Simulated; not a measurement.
Reactions of C3H5ClSn, SMILES `C#C[CH](Cl)[SnH3]`.

Program: an electronic-structure code. Geometries: PBE0-D4/def2-TZVP. ΔE: electronic, gas phase. CBS: MP2 limit from def2 TZ/QZ plus the TZ coupled-cluster correction, frozen cores. This one scheme is used for every species. DFT in def2-TZVPP. B3LYP here is the variant with VWN-RPA as its local correlation; programs differ in this. def2 core potentials past Kr. For Ge, Sn outer-core shells are correlated without core-valence functions, which leaves a few kJ/mol of doubt a bond. Scalar relativity is left out up to krypton. Each species was taken in one conformer, which may not be the lowest.

```json
{"reaction": "`C#C[CH](Cl)[SnH3]` + `NC=O` → `N[C](=O)[SnH3]` + `C#CCCl`", "PBE0-D4 (eV)": "0.06", "HF/CBS(def2) (eV)": "0.06", "B3LYP-D4 (eV)": "0.05", "CCSD(T)/CBS(def2) (eV)": "0.09"}
{"reaction": "`C#C[CH](Cl)[SnH3]` + `C[SiH](O)F` → `C[SiH](F)[SnH3]` + `C#CC(O)Cl`", "PBE0-D4 (eV)": "1.42", "HF/CBS(def2) (eV)": "1.67", "B3LYP-D4 (eV)": "1.52", "CCSD(T)/CBS(def2) (eV)": "1.65"}
{"reaction": "`C#C[CH](Cl)[SnH3]` + `CCN` → `CC[NH][SnH3]` + `C#CCCl`", "PBE0-D4 (eV)": "-0.02", "HF/CBS(def2) (eV)": "-0.19", "B3LYP-D4 (eV)": "-0.06", "CCSD(T)/CBS(def2) (eV)": "-0.07"}
{"reaction": "`C#C[CH](Cl)[SnH3]` + `O[CH2][GeH3]` → `C#C[CH](O)[GeH3]` + `Cl[CH2][SnH3]`", "PBE0-D4 (eV)": "-0.07", "HF/CBS(def2) (eV)": "-0.07", "B3LYP-D4 (eV)": "-0.05", "CCSD(T)/CBS(def2) (eV)": "-0.06"}
{"reaction": "`C#C[CH](Cl)[SnH3]` + CH₃NH₂ → `C[NH][SnH3]` + `C#CCCl`", "PBE0-D4 (eV)": "-0.01", "HF/CBS(def2) (eV)": "-0.17", "B3LYP-D4 (eV)": "-0.04", "CCSD(T)/CBS(def2) (eV)": "-0.04"}
{"reaction": "`C#C[CH](Cl)[SnH3]` + `[AlH2][SH]` → `[AlH2][S][SnH3]` + `C#CCCl`", "PBE0-D4 (eV)": "-0.90", "HF/CBS(def2) (eV)": "-1.05", "B3LYP-D4 (eV)": "-0.87", "CCSD(T)/CBS(def2) (eV)": "-0.89"}
{"reaction": "`C#C[CH](Cl)[SnH3]` + H–F → `[F][SnH3]` + `C#CCCl`", "PBE0-D4 (eV)": "-0.70", "HF/CBS(def2) (eV)": "-1.11", "B3LYP-D4 (eV)": "-0.80", "CCSD(T)/CBS(def2) (eV)": "-0.68"}
```

Largest T1 diagnostic: 0.016, for `N[C](=O)[SnH3]`.

Wall-clock times of runs on species here (2 to 13 atoms): PBE0-D4/def2-TZVPP single point (18 runs), 0.15 to 4.5 s each; B3LYP-D4/def2-TZVPP single point (18 runs), 0.25 to 6.5 s each; PBE0-D4/def2-TZVP relaxation (18 runs), 0.76 to 62 s each; PBE0-D4/def2-TZVP vibrational analysis (14 runs), 1.2 s to 3.5 min each; CCSD(T)/def2-TZVPP single point (18 runs), 0.25 s to 5.7 min each. They ran on 2 to 4 threads of various AMD EPYC, Arm Neoverse and Intel Xeon processors (where recorded). Some hosts were shared, so the times are rough. The program was a development build.
